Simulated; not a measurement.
Correlation energies from several functionals, in hartree. Species: O4+ [He] 2s2; Bk95+ [He]; K+ [Ar]; Xe52+ [He]. Calculated with a radial shooting solver on a logarithmic mesh with Libxc functionals: non-relativistic Kohn-Sham, r2SCAN, spin-polarised, spherical densities, point nucleus; meta-GGA in the generalised Kohn-Sham scheme. Every spin shell is full or empty, so the densities are truly spherical. Functionals are evaluated on that one density, not self-consistently.

functional        O4+      Bk95+        K+      Xe52+
PW92         -0.30769   -0.33734   -1.4714   -0.30173
VWN5         -0.30911   -0.33779   -1.4781   -0.30235
PZ           -0.30713   -0.33936   -1.4689   -0.30337
Wigner       -0.20650   -0.11246  -0.93974   -0.11217
PBE          -0.10122  -0.048144  -0.72571  -0.048215
LYP          -0.12358  -0.050799  -0.77158  -0.050167
P86          -0.12171   -0.32019  -0.82399   -0.25771
PW91         -0.11725  -0.082466  -0.79352  -0.076761
AM05         -0.27006   -0.29374   -1.3386   -0.26282
OP (B88)     -0.13406  -0.084195  -0.74935  -0.083472
TPSS         -0.10304  -0.049199  -0.73009  -0.049245
revTPSS      -0.10763  -0.050914  -0.74645  -0.050994
SCAN         -0.10253  -0.046068  -0.70875  -0.045805
B95          -0.13231   -0.12170  -0.85044   -0.10933
Tao-Mo      -0.079463  -0.033570  -0.67130  -0.033596

Cost: 4 timed runs behind this took 0.09 to 0.19 s of wall time each, on one thread (processor not recorded).
